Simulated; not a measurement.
Ionisation ladder of radon, from Rn22+ to Rn43+. Each ion is in the ground configuration listed by NIST, and IE = E(next ion) - E(this ion). All-electron calculation, Dirac Kohn-Sham, relativistic LDA (MacDonald-Vosko exchange, VWN5 correlation), spin-unpolarised, spherical densities, finite nucleus; open shells fill j = l - 1/2 first; Fermi nuclear charge, rms radius 5.6915 fm. Program: a radial shooting solver on a logarithmic mesh with Libxc functionals.

Rn22+: configuration [Kr] 4d10 4f14 5s2 5p2; E (hartree) -23361.0653; IE, Delta-SCF (eV) 633.53; -e(HOMO) (eV) 618.11; HOMO 5p1/2; IE, NIST (eV) 640; kind theory; error (eV) -6.5
Rn23+: configuration [Kr] 4d10 4f14 5s2 5p1; E (hartree) -23337.7834; IE, Delta-SCF (eV) 664.53; -e(HOMO) (eV) 649.00; HOMO 5p1/2; IE, NIST (eV) 680; kind theory; error (eV) -15.5
Rn24+: configuration [Kr] 4d10 4f14 5s2; E (hartree) -23313.3624; IE, Delta-SCF (eV) 750.41; -e(HOMO) (eV) 734.36; HOMO 5s1/2; IE, NIST (eV) 760; kind theory; error (eV) -9.6
Rn25+: configuration [Kr] 4d10 4f14 5s1; E (hartree) -23285.7854; IE, Delta-SCF (eV) 782.50; -e(HOMO) (eV) 766.46; HOMO 5s1/2; IE, NIST (eV) 800; kind theory; error (eV) -17.5
Rn26+: configuration [Kr] 4d10 4f14; E (hartree) -23257.0290; IE, Delta-SCF (eV) 899.73; -e(HOMO) (eV) 872.74; HOMO 4f7/2; IE, NIST (eV) 850; kind theory; error (eV) +49.7
Rn27+: configuration [Kr] 4d10 4f13; E (hartree) -23223.9645; IE, Delta-SCF (eV) 954.49; -e(HOMO) (eV) 926.92; HOMO 4f7/2; IE, NIST (eV) 920; kind theory; error (eV) +34.5
Rn28+: configuration [Kr] 4d10 4f12; E (hartree) -23188.8877; IE, Delta-SCF (eV) 1010.4; -e(HOMO) (eV) 982.25; HOMO 4f7/2; IE, NIST (eV) 980; kind theory; error (eV) +30.4
Rn29+: configuration [Kr] 4d10 4f11; E (hartree) -23151.7563; IE, Delta-SCF (eV) 1067.4; -e(HOMO) (eV) 1038.7; HOMO 4f7/2; IE, NIST (eV) 1050; kind theory; error (eV) +17.4
Rn30+: configuration [Kr] 4d10 4f10; E (hartree) -23112.5285; IE, Delta-SCF (eV) 1125.6; -e(HOMO) (eV) 1096.3; HOMO 4f7/2; IE, NIST (eV) 1110; kind theory; error (eV) +15.6
Rn31+: configuration [Kr] 4d10 4f9; E (hartree) -23071.1628; IE, Delta-SCF (eV) 1184.9; -e(HOMO) (eV) 1155.1; HOMO 4f7/2; IE, NIST (eV) 1180; kind theory; error (eV) +4.9
Rn32+: configuration [Kr] 4d10 4f8; E (hartree) -23027.6186; IE, Delta-SCF (eV) 1245.3; -e(HOMO) (eV) 1214.9; HOMO 4f7/2; IE, NIST (eV) 1250; kind theory; error (eV) -4.7
Rn33+: configuration [Kr] 4d10 4f7; E (hartree) -22981.8555; IE, Delta-SCF (eV) 1306.7; -e(HOMO) (eV) 1275.8; HOMO 4f7/2; IE, NIST (eV) 1310; kind theory; error (eV) -3.3
Rn34+: configuration [Kr] 4d10 4f6; E (hartree) -22933.8336; IE, Delta-SCF (eV) 1379.1; -e(HOMO) (eV) 1347.4; HOMO 4f5/2; IE, NIST (eV) 1390; kind theory; error (eV) -10.9
Rn35+: configuration [Kr] 4d10 4f5; E (hartree) -22883.1514; IE, Delta-SCF (eV) 1443.3; -e(HOMO) (eV) 1411.0; HOMO 4f5/2; IE, NIST (eV) 1460; kind theory; error (eV) -16.7
Rn36+: configuration [Kr] 4d10 4f4; E (hartree) -22830.1125; IE, Delta-SCF (eV) 1508.5; -e(HOMO) (eV) 1475.7; HOMO 4f5/2; IE, NIST (eV) 1520; kind theory; error (eV) -11.5
Rn37+: configuration [Kr] 4d10 4f3; E (hartree) -22774.6777; IE, Delta-SCF (eV) 1574.7; -e(HOMO) (eV) 1541.4; HOMO 4f5/2; IE, NIST (eV) 1590; kind theory; error (eV) -15.3
Rn38+: configuration [Kr] 4d10 4f2; E (hartree) -22716.8081; IE, Delta-SCF (eV) 1642.0; -e(HOMO) (eV) 1608.2; HOMO 4f5/2; IE, NIST (eV) 1660; kind theory; error (eV) -18.0
Rn39+: configuration [Kr] 4d10 4f1; E (hartree) -22656.4655; IE, Delta-SCF (eV) 1710.3; -e(HOMO) (eV) 1676.0; HOMO 4f5/2; IE, NIST (eV) 1720; kind theory; error (eV) -9.7
Rn40+: configuration [Kr] 4d10; E (hartree) -22593.6116; IE, Delta-SCF (eV) 2032.1; -e(HOMO) (eV) 2000.1; HOMO 4d5/2; IE, NIST (eV) 2033; kind theory; error (eV) -0.9
Rn41+: configuration [Kr] 4d9; E (hartree) -22518.9348; IE, Delta-SCF (eV) 2096.3; -e(HOMO) (eV) 2064.1; HOMO 4d5/2; IE, NIST (eV) 2094; kind theory; error (eV) +2.3
Rn42+: configuration [Kr] 4d8; E (hartree) -22441.8974; IE, Delta-SCF (eV) 2161.1; -e(HOMO) (eV) 2128.6; HOMO 4d5/2; IE, NIST (eV) 2158; kind theory; error (eV) +3.1
Rn43+: configuration [Kr] 4d7; E (hartree) -22362.4776; IE, Delta-SCF (eV) 2226.5; -e(HOMO) (eV) 2193.7; HOMO 4d5/2; IE, NIST (eV) 2227; kind theory; error (eV) -0.5

Reference values: NIST Atomic Spectra Database (exp. = measured, semi-emp. = semi-empirical, theory = theoretical value adopted there). The ionisation energy per charge of the ion left behind rises most, in proportion, at Rn40+ ([Kr] 4d10), from 42.758 to 49.562 eV. Spin polarisation and multiplet splitting are left out, so open shells lie too high by an amount that depends on their filling.

Beside tabulated values, note that spin-unpolarised runs miss the spin-polarisation part of the exchange energy of open shells.

Time and hardware: 23 timed runs behind this needed 0.1 to 0.15 s of wall time each (median 0.12 s), on one thread (processor not recorded).
